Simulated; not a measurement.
Removal energies from the darmstadtium ion Ds4+, [Rn] 5f14 6d5 7s1, by Delta-SCF beside the eigenvalue of the level emptied. Method: scalar-relativistic Kohn-Sham, BLYP, spin-polarised, spherical densities, finite nucleus; Fermi nuclear charge, rms radius of each element as measured or else 0.836 A^(1/3) + 0.57 fm; computed with a radial shooting solver on a logarithmic mesh with Libxc functionals. Open shells are filled with parallel spins first.

| removed from | final configuration | Delta-SCF (eV) | -eigenvalue (eV) |
|---|---|---|---|
| 7s | [Rn] 5f14 6d5 | 52.851 | 47.856 |
| 6d | [Rn] 5f14 6d4 7s1 | 57.610 | 51.145 |
| 6p | [Hg] 5f14 6p5 6d5 7s1 | 106.50 | 98.883 |
| 5f | [Rn] 5f13 6d5 7s1 | 114.95 | 104.19 |

Timing: 5 timed runs behind this took 0.35 to 0.36 s of wall time each (median 0.36 s), on one thread (processor not recorded).
